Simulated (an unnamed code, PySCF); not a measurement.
tert-butanol (C4H10O), singlet, geometry from GFN2-xTB, with bond 7-1 at 1.4 times its length. Base run: CASSCF(6,6)/STO-3G (PySCF).

The PySCF input:
```python
from pyscf import gto, scf, mcscf
import numpy

mol = gto.Mole()
mol.atom = '''
    C    -0.07779317   -1.37563251   -0.64211986
    C    -0.00868010    0.00183704    0.02847982
    C    -0.51968910    1.07985272   -0.93518759
    C     1.42399412    0.31134538    0.46148646
    O    -0.78577437    0.00390224    1.21750829
    H     0.56736787   -1.40496201   -1.51572691
    H     0.37095216   -2.45119402    0.33746966
    H    -1.09684847   -1.59748936   -0.95643204
    H    -0.51190824    2.04946242   -0.44289927
    H     0.11131488    1.12918985   -1.81818369
    H    -1.53907142    0.85981306   -1.24971666
    H     2.08675530    0.32795690   -0.39866324
    H     1.76498113   -0.44466071    1.16326041
    H     1.45509225    1.27730030    0.95774046
    H    -1.70121803   -0.18835347    0.98701467
'''
mol.basis = 'sto-3g'
mol.verbose = 4
mol.build()

mf = scf.RHF(mol)
mf.kernel()
mc = mcscf.CASSCF(mf, 6, 6)
mc.fix_spin_(ss=0.0)
mc.kernel()
occ = numpy.linalg.eigvalsh(mc.fcisolver.make_rdm1(mc.ci, mc.ncas, mc.nelecas))[::-1]
ss = mc.fcisolver.spin_square(mc.ci, mc.ncas, mc.nelecas)[0]
print('natural occupations', occ.round(4), ' <S^2>', round(ss, 4))
```

Programs used: unnamed code, PySCF; a row that names a program was run with it.

Each row names what was changed in the base input (with any setting that the change needs).

```json
[
 {"change": "base", "ΔE vs base (kcal/mol)": "0.000", "natural occupations": "1.98 1.97 1.92 0.08 0.03 0.02", "<S^2> of the state": "0.00", "outcome": "converged"},
 {"change": "conv_tol = 1e-5", "ΔE vs base (kcal/mol)": "0.000", "natural occupations": "1.98 1.97 1.92 0.08 0.03 0.02", "<S^2> of the state": "0.00", "outcome": "converged"},
 {"change": "fix_spin_ = off", "ΔE vs base (kcal/mol)": "0.000", "natural occupations": "1.98 1.97 1.92 0.08 0.03 0.02", "<S^2> of the state": "0.00", "outcome": "converged"},
 {"change": "correction = SC-NEVPT2", "ΔE vs base (kcal/mol)": "-125.2", "natural occupations": "1.98 1.97 1.92 0.08 0.03 0.02", "<S^2> of the state": "0.00", "outcome": "converged"},
 {"change": "code = unnamed; correction = SC-NEVPT2, all electrons", "ΔE vs base (kcal/mol)": "-125.1", "natural occupations": "-", "<S^2> of the state": "-", "outcome": "converged"},
 {"change": "active space = 4 electrons, 3 orbitals", "ΔE vs base (kcal/mol)": "24.60", "natural occupations": "2.00 1.92 0.08", "<S^2> of the state": "0.00", "outcome": "converged"},
 {"change": "active space = 6 electrons, 8 orbitals", "ΔE vs base (kcal/mol)": "-1.05", "natural occupations": "1.98 1.97 1.92 0.08 0.03 0.02 0.00 0.00", "<S^2> of the state": "0.00", "outcome": "converged"},
 {"change": "start = MP2 natural orbitals", "ΔE vs base (kcal/mol)": "0.000", "natural occupations": "1.98 1.97 1.92 0.08 0.03 0.02", "<S^2> of the state": "0.00", "outcome": "converged"},
 {"change": "orbitals = fixed (CASCI); correction = SC-NEVPT2", "ΔE vs base (kcal/mol)": "-120.9", "natural occupations": "2.00 2.00 1.94 0.06 0.00 0.00", "<S^2> of the state": "0.00", "outcome": "converged"},
 {"change": "active space = 4 electrons, 6 orbitals", "ΔE vs base (kcal/mol)": "-", "natural occupations": "-", "<S^2> of the state": "-", "outcome": "not converged"},
 {"change": "active space = 4 electrons, 5 orbitals", "ΔE vs base (kcal/mol)": "-", "natural occupations": "-", "<S^2> of the state": "-", "outcome": "not converged"}
]
```

Active orbitals are taken around the Fermi level unless the row says otherwise; CASSCF can end in different local minima, and two programs can end on different orbitals. State-averaged rows give the lowest state.
